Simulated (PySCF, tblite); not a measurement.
Isomers of C4H12N2O2Si2. Level: GFN2-xTB in tblite, geometry and Hessian alike; calculated harmonic values, unscaled, isolated species. The method is semi-empirical: single wavenumbers can be off by several per cent or more. Modes of hydrogen on silicon can be 10 to 20 % off. One conformer each.

Electronic energies: PBE0/pcSseg-1 single points on the GFN2-xTB geometries (PySCF, gas phase).

```
                          SMILES  electronic energy, lowest = 0 (kJ/mol)
     C=NC[SiH2][Si@@H](O)NC(C)=O                                     0.0
   C=C(C(N)=O)[Si@@H](O)[SiH2]NC                                    22.9
CC(=O)[C@@H]1OC[Si@H](N)N[SiH2]1                                    17.0
```

Question: How do GFN2-xTB zero-point energies change the relative energies?

Answer: 
```tsv
SMILES	ZPE (kJ/mol)	of it from modes above 1550 cm⁻¹	electronic (kJ/mol)	with ZPE, lowest = 0 (kJ/mol)	lowest mode (cm⁻¹)	rings
C=NC[SiH2][Si@@H](O)NC(C)=O	418.0	226.3	0.0	0.0	36	0
CC(=O)[C@@H]1OC[Si@H](N)N[SiH2]1	421.8	219.5	17.0	20.8	26	1
C=C(C(N)=O)[Si@@H](O)[SiH2]NC	417.4	232.8	22.9	22.3	31	0
```

The zero-point energies span 4.4 kJ/mol, from `C=C(C(N)=O)[Si@@H](O)[SiH2]NC` to `CC(=O)[C@@H]1OC[Si@H](N)N[SiH2]1`. The order is unchanged.

Question: And how do the electronic energies of GFN2-xTB itself compare?

Answer: `C=NC[SiH2][Si@@H](O)NC(C)=O` 0.0; `CC(=O)[C@@H]1OC[Si@H](N)N[SiH2]1` 27.1; `C=C(C(N)=O)[Si@@H](O)[SiH2]NC` 67.8 kJ/mol, lowest = 0. Against the energies above, taken from the same isomer `C=NC[SiH2][Si@@H](O)NC(C)=O`, the largest difference is 44.9 kJ/mol.

Question: What do entropy and thermal enthalpy add at 298.15 K and 1 bar (rigid rotor, harmonic oscillator, one conformer each)?

Answer: 
```
                          SMILES  point group  symmetry number  S (J/(mol K))  H − H(0) (kJ/mol)  ZPE + H − H(0) − TS (kJ/mol)
     C=NC[SiH2][Si@@H](O)NC(C)=O           C1                1          500.4              39.93                         308.7
CC(=O)[C@@H]1OC[Si@H](N)N[SiH2]1           C1                1          487.5              38.51                         314.9
   C=C(C(N)=O)[Si@@H](O)[SiH2]NC           C1                1          516.2              41.86                         305.4
```

Wall time of the runs with 22 atoms in the input: PBE0/pcSseg-1 NMR shielding in PySCF (3 runs), 72 s to 2 min each. They ran on one thread of Arm Neoverse N1 or Arm Neoverse V1. Each time covers all that its run computed. The hosts were shared, so the times are rough.
